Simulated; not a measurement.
def2 core potentials replace the inner electrons of Sn.

Species: (CH2=CHSn)4O6 (charge 0, multiplicity 1).

These are PBE0-D3(BJ)/def2-SVP run with values and carry that method's errors. No frequencies were computed at this level.

Input:
```yaml
crystal:
  periodic: [false, false, false]
  atoms:
    - { symbol: Sn, position_ang: [1.326378, 1.487641, 1.119456] }
    - { symbol: Sn, position_ang: [1.377046, -0.94921, -1.272847] }
    - { symbol: Sn, position_ang: [-1.207875, 1.275361, -1.161246] }
    - { symbol: Sn, position_ang: [-0.893767, -1.099713, 1.27069] }
    - { symbol: O, position_ang: [2.303817, 0.357144, -0.14278] }
    - { symbol: O, position_ang: [-0.017966, 2.33643, -0.022695] }
    - { symbol: O, position_ang: [0.271245, 0.190863, 2.1564] }
    - { symbol: O, position_ang: [-2.00893, 0.029041, 0.1014] }
    - { symbol: O, position_ang: [0.312396, -1.982569, 0.019742] }
    - { symbol: O, position_ang: [0.041213, 0.140595, -2.179357] }
    - { symbol: C, position_ang: [2.474692, 2.76201, 2.372452] }
    - { symbol: C, position_ang: [2.42205, 2.663924, 3.679784] }
    - { symbol: H, position_ang: [3.084222, 3.472193, 1.842364] }
    - { symbol: H, position_ang: [1.799698, 1.937513, 4.17487] }
    - { symbol: H, position_ang: [3.012114, 3.316779, 4.306651] }
    - { symbol: C, position_ang: [2.612238, -2.21186, -2.452158] }
    - { symbol: C, position_ang: [2.613468, -3.513739, -2.288081] }
    - { symbol: H, position_ang: [3.222551, -1.692618, -3.169655] }
    - { symbol: H, position_ang: [1.988745, -3.998611, -1.556891] }
    - { symbol: H, position_ang: [3.250012, -4.145883, -2.890145] }
    - { symbol: C, position_ang: [-2.495697, 2.362307, -2.453849] }
    - { symbol: C, position_ang: [-2.452474, 2.200291, -3.75528] }
    - { symbol: H, position_ang: [-3.160694, 3.041867, -1.950989] }
    - { symbol: H, position_ang: [-1.770226, 1.510732, -4.223424] }
    - { symbol: H, position_ang: [-3.108775, 2.762153, -4.404038] }
    - { symbol: C, position_ang: [-2.099162, -2.339674, 2.502526] }
    - { symbol: C, position_ang: [-3.408619, -2.317715, 2.41948] }
    - { symbol: H, position_ang: [-1.548054, -2.967633, 3.179852] }
    - { symbol: H, position_ang: [-3.926227, -1.674816, 1.727548] }
    - { symbol: H, position_ang: [-4.013419, -2.952999, 3.05022] }
basis:
  gaussian: { orbitals: def2-svp }
hamiltonian:
  xc: pbe0
  dispersion: d3bj
relax:
  max_steps: 150
  f_tol: 0.02
scf:
  lower_state_search: "off"
```

Output:

```
Functional definition: PBE0
these checks for a lower state are left out or cut short: stability, starts, cluster_reference, orbital_swaps, neighbouring_geometries, increment
4303 factors; integrals over basis functions are off by at most 2.4e-4 eV
mean field evaluation 1: about -44023.6315 eV, gradient 1.4e2 eV
mean field evaluation 2: about -43976.2487 eV, gradient 2.1e2 eV
mean field evaluation 4: about -44061.5278 eV, gradient 8.0e0 eV
mean field evaluation 8: about -44061.9180 eV, gradient 9.6e-1 eV
mean field evaluation 16: about -44061.9201 eV, gradient 3.4e-4 eV
mean field -44061.92014884 eV, -1619.2456992278 hartree, gradient 7.4e-6 eV, S^2 0.000000; 0 other end points of the search recorded, 0 dependent functions left out
reference -44061.92021029 eV, -1619.2457014861 hartree; 98, 98 occupied and 262, 262 virtual orbitals, 4303 factors
relax step   1: F+E_penalty+E_count = -44062.99090883 eV  Δ(F+E_penalty+E_count) = +0.000e0 eV  max|allowed force component| = 1.444e0 eV/Å  Δτ_max = 0.0000 Å  (19 SCF iters, accepted)
these checks for a lower state are left out or cut short: stability, starts, cluster_reference, orbital_swaps, neighbouring_geometries, increment
4303 factors; integrals over basis functions are off by at most 2.5e-4 eV
mean field -44062.20469696 eV, -1619.2561561782 hartree, gradient 4.7e-6 eV, S^2 0.000000; 0 other end points of the search recorded, 0 dependent functions left out
reference -44062.20475863 eV, -1619.2561584445 hartree; 98, 98 occupied and 262, 262 virtual orbitals, 4303 factors
relax step   2: F+E_penalty+E_count = -44063.27873615 eV  Δ(F+E_penalty+E_count) = -2.878e-1 eV  max|allowed force component| = 3.224e-1 eV/Å  Δτ_max = 0.0797 Å  (21 SCF iters, accepted)
these checks for a lower state are left out or cut short: stability, starts, cluster_reference, orbital_swaps, neighbouring_geometries, increment
4303 factors; integrals over basis functions are off by at most 2.6e-4 eV
mean field evaluation 32: about -44062.2278 eV, gradient 5.2e-1 eV
mean field -44062.22846124 eV, -1619.2570294992 hartree, gradient 5.7e-6 eV, S^2 0.000000; 0 other end points of the search recorded, 0 dependent functions left out
reference -44062.22852310 eV, -1619.2570317728 hartree; 98, 98 occupied and 262, 262 virtual orbitals, 4303 factors
relax step   3: F+E_penalty+E_count = -44063.29603709 eV  Δ(F+E_penalty+E_count) = -1.730e-2 eV  max|allowed force component| = 1.992e-1 eV/Å  Δτ_max = 0.0563 Å  (22 SCF iters, accepted)
these checks for a lower state are left out or cut short: stability, starts, cluster_reference, orbital_swaps, neighbouring_geometries, increment
4303 factors; integrals over basis functions are off by at most 2.5e-4 eV
mean field -44062.23554030 eV, -1619.2572896502 hartree, gradient 5.6e-6 eV, S^2 0.000000; 0 other end points of the search recorded, 0 dependent functions left out
reference -44062.23560186 eV, -1619.2572919123 hartree; 98, 98 occupied and 262, 262 virtual orbitals, 4303 factors
relax step   4: F+E_penalty+E_count = -44063.30782377 eV  Δ(F+E_penalty+E_count) = -1.179e-2 eV  max|allowed force component| = 2.546e-2 eV/Å  Δτ_max = 0.0485 Å  (22 SCF iters, accepted)
these checks for a lower state are left out or cut short: stability, starts, cluster_reference, orbital_swaps, neighbouring_geometries, increment
4303 factors; integrals over basis functions are off by at most 2.5e-4 eV
mean field -44062.23585464 eV, -1619.2573012017 hartree, gradient 5.7e-6 eV, S^2 0.000000; 0 other end points of the search recorded, 0 dependent functions left out
reference -44062.23591613 eV, -1619.2573034617 hartree; 98, 98 occupied and 262, 262 virtual orbitals, 4303 factors
relax step   5: F+E_penalty+E_count = -44063.30871291 eV  Δ(F+E_penalty+E_count) = -8.891e-4 eV  max|allowed force component| = 1.324e-2 eV/Å  Δτ_max = 0.0190 Å  (23 SCF iters, accepted)
these checks for a lower state are left out or cut short: stability, starts, cluster_reference, orbital_swaps, neighbouring_geometries, increment
4303 factors; integrals over basis functions are off by at most 2.6e-4 eV
mean field -44062.23512514 eV, -1619.2572743934 hartree, gradient 5.7e-6 eV, S^2 0.000000; 0 other end points of the search recorded, 0 dependent functions left out
reference -44062.23518655 eV, -1619.2572766499 hartree; 98, 98 occupied and 262, 262 virtual orbitals, 4303 factors
relax step   6: F+E_penalty+E_count = -44063.30910484 eV  Δ(F+E_penalty+E_count) = -3.919e-4 eV  max|allowed force component| = 1.863e-2 eV/Å  Δτ_max = 0.0266 Å  (23 SCF iters, accepted)
Total energy: -44063.30916625 eV, -1619.2967446759 hartree
Atom 0 at     1.343930     1.525059     1.102471 Å, force     0.002751     0.002283     0.013767 eV/Å
Atom 1 at     1.396188    -0.892724    -1.294553 Å, force    -0.001623    -0.018628    -0.004173 eV/Å
Atom 2 at    -1.208701     1.288982    -1.139286 Å, force    -0.010680    -0.001887    -0.012763 eV/Å
Atom 3 at    -0.831071    -1.083623     1.279035 Å, force    -0.016119    -0.006100    -0.000511 eV/Å
Atom 4 at     2.375230     0.438839    -0.197997 Å, force     0.006372     0.001188     0.004695 eV/Å
Atom 5 at    -0.034870     2.419177    -0.008686 Å, force     0.001846     0.005925    -0.000064 eV/Å
Atom 6 at     0.347485     0.209560     2.210243 Å, force     0.006609     0.011361    -0.001529 eV/Å
Atom 7 at    -2.031425     0.023445     0.145954 Å, force     0.007618    -0.006428     0.006240 eV/Å
Atom 8 at     0.383103    -2.000434     0.008253 Å, force     0.006689     0.005735    -0.010541 eV/Å
Atom 9 at     0.024000     0.182934    -2.237831 Å, force    -0.005393     0.005615     0.003048 eV/Å
Atom 10 at     2.465667     2.773904     2.376133 Å, force     0.004090     0.008132    -0.000941 eV/Å
Atom 11 at     2.384906     2.586219     3.694976 Å, force     0.006225    -0.007992     0.004715 eV/Å
Atom 12 at     3.096931     3.557742     1.945139 Å, force    -0.007779    -0.006843     0.005433 eV/Å
Atom 13 at     1.756408     1.802384     4.131858 Å, force    -0.002149     0.004036    -0.005461 eV/Å
Atom 14 at     2.950234     3.212006     4.395911 Å, force    -0.002276     0.000550    -0.005739 eV/Å
Atom 15 at     2.574988    -2.167399    -2.488968 Å, force     0.007038     0.005720    -0.006189 eV/Å
Atom 16 at     2.522727    -3.482539    -2.268386 Å, force     0.000354    -0.008424     0.003859 eV/Å
Atom 17 at     3.214090    -1.741184    -3.269022 Å, force    -0.005973    -0.003580     0.007033 eV/Å
Atom 18 at     1.885914    -3.914391    -1.488532 Å, force    -0.000523     0.003905    -0.001041 eV/Å
Atom 19 at     3.119575    -4.185032    -2.862323 Å, force    -0.002347     0.005160    -0.001368 eV/Å
Atom 20 at    -2.530002     2.309511    -2.425309 Å, force    -0.005037     0.008215     0.006812 eV/Å
Atom 21 at    -2.420540     2.117688    -3.741443 Å, force     0.000889    -0.004829    -0.008591 eV/Å
Atom 22 at    -3.283767     2.982579    -2.003967 Å, force     0.007783    -0.007247    -0.004675 eV/Å
Atom 23 at    -1.667667     1.445968    -4.168437 Å, force    -0.001401     0.003139     0.003723 eV/Å
Atom 24 at    -3.084222     2.628052    -4.449656 Å, force     0.001093    -0.001116     0.004792 eV/Å
Atom 25 at    -2.020020    -2.324380     2.499078 Å, force     0.008489    -0.005740     0.006236 eV/Å
Atom 26 at    -3.347475    -2.253989     2.381148 Å, force    -0.009136     0.002109    -0.001003 eV/Å
Atom 27 at    -1.542374    -3.007153     3.209162 Å, force    -0.002940     0.005552    -0.005860 eV/Å
Atom 28 at    -3.830222    -1.572378     1.672284 Å, force     0.001776     0.000849    -0.000499 eV/Å
Atom 29 at    -4.009019    -2.879019     2.992748 Å, force     0.003755    -0.000659     0.000595 eV/Å
Dipole moment:    -0.079113    -0.097012     0.007037 e Å
Checks for a lower state left out: stability, starts, cluster_reference, orbital_swaps, neighbouring_geometries, increment
```

Cost: roughly 9 core-minutes.
